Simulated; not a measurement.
Results of a calculation; reference values are marked as such.
Pa XXI, configuration [Xe] 4f14 5d3.

Level of theory: Dirac Kohn-Sham, PBE, spin-unpolarised, spherical densities, finite nucleus; open shells fill j = l - 1/2 first; Fermi nuclear charge, rms radius 5.6995 fm (a radial shooting solver on a logarithmic mesh with Libxc functionals).

Energy parts (eV):
part                       energy
total                  -738720.37
kinetic                 899071.94
electron-nucleus      -1870239.86
Hartree                 244754.85
exchange-correlation    -12307.30

Orbitals (lengths in bohr, moments of r in powers of bohr):
| orbital | occ. | eigenvalue (eV) | <r> | <r^4> |
|---|---|---|---|---|
| 1s1/2 | 2 | -113068.5 | 0.01388 | 2.080e-07 |
| 2s1/2 | 2 | -21386.96 | 0.05750 | 0.00002837 |
| 2p1/2 | 2 | -20651.27 | 0.04660 | 0.00001625 |
| 2p3/2 | 4 | -17025.71 | 0.05669 | 0.00003015 |
| 3s1/2 | 2 | -5698.351 | 0.1496 | 0.001008 |
| 3p1/2 | 2 | -5359.882 | 0.1405 | 0.0008550 |
| 3p3/2 | 4 | -4526.061 | 0.1587 | 0.001341 |
| 3d3/2 | 4 | -3981.214 | 0.1369 | 0.0008510 |
| 3d5/2 | 6 | -3810.852 | 0.1423 | 0.0009688 |
| 4s1/2 | 2 | -1753.419 | 0.3249 | 0.02038 |
| 4p1/2 | 2 | -1600.414 | 0.3232 | 0.02074 |
| 4p3/2 | 4 | -1382.752 | 0.3589 | 0.03112 |
| 4d3/2 | 4 | -1136.458 | 0.3555 | 0.03256 |
| 4d5/2 | 6 | -1096.047 | 0.3662 | 0.03640 |
| 4f5/2 | 6 | -772.6705 | 0.3544 | 0.03781 |
| 4f7/2 | 8 | -762.1091 | 0.3595 | 0.03984 |
| 5s1/2 | 2 | -689.8612 | 0.6579 | 0.3192 |
| 5p1/2 | 2 | -628.2893 | 0.6779 | 0.3660 |
| 5p3/2 | 4 | -570.4065 | 0.7395 | 0.5133 |
| 5d3/2 | 3 | -475.2363 | 0.7906 | 0.6931 |
| 5d5/2 | 0 | -465.1957 | 0.8081 | 0.7538 |

The highest occupied level is 5d3/2 at -475.24 eV. The electron density at the nucleus is 5.722e+06 e/bohr^3. For comparison, the ionisation energy in NIST's Atomic Spectra Database is 488 eV (theoretical). In exact Kohn-Sham theory the highest level is minus the ionisation energy, but local and semilocal functionals leave it too shallow, through self-interaction and a potential that decays too fast; potentials with the right tail come closer. The density falls to 0.001 e/bohr^3 at r = 1.76 bohr.

Beside tabulated values, note that spin-unpolarised runs miss the spin-polarisation part of the exchange energy of open shells.

Time and hardware: the run behind this took 0.14 s (wall time) on one thread (processor not recorded).
